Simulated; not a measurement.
Q: The mean radii <r> (bohr) of the occupied orbitals of an atom or ion are listed with their occupations. All-electron calculation, scalar-relativistic Kohn-Sham, SCAN, spin-polarised, spherical densities, finite nucleus; meta-GGA in the generalised Kohn-Sham scheme; Fermi nuclear charge, rms radius of each element as measured or else 0.836 A^(1/3) + 0.57 fm. Program: a radial shooting solver on a logarithmic mesh with Libxc functionals.

orbital  occ.      <r>
1s up       1  0.01105
1s down     1  0.01105
2s up       1  0.04632
2s down     1  0.04632
2p up       3  0.04520
2p down     3  0.04520
3s up       1   0.1202
3s down     1   0.1202
3p up       3   0.1278
3p down     3   0.1278
3d up       5   0.1174
3d down     5   0.1174
4s up       1   0.2571
4s down     1   0.2571
4p up       3   0.2832
4p down     3   0.2832
4d up       5   0.2926
4d down     5   0.2926
4f up       7   0.2807
4f down     7   0.2807
5s up       1   0.5164
5s down     1   0.5165
5p up       3   0.5889
5p down     3   0.5889
5d up       5   0.6731
5d down     5   0.6729
6s up       1    1.119
6s down     1    1.117
6p up       3    1.432
6p down     3    1.419
5f up       7   0.9019
5f down     7   0.8952
7s up       1    3.046
7s down     1    3.241
6d up       3    2.469

Name the element and its charge. Open shells, if any, are filled with parallel spins first.

A: Z = 105, dubnium, charge 0: Db in [Rn] 5f14 6d3 7s2. The 1s radius gives Z: for a bare nucleus <r> = (2 gamma + 1)/(2Z) with gamma = sqrt(1 - (Z/c)^2), 0.01088 bohr for Z = 105, and screening makes it slightly larger (0.01105 here). The occupations add up to 105, and the charge is Z minus that.

Time and hardware: the run behind this needed 2.2 s (wall time) on one thread (processor not recorded).
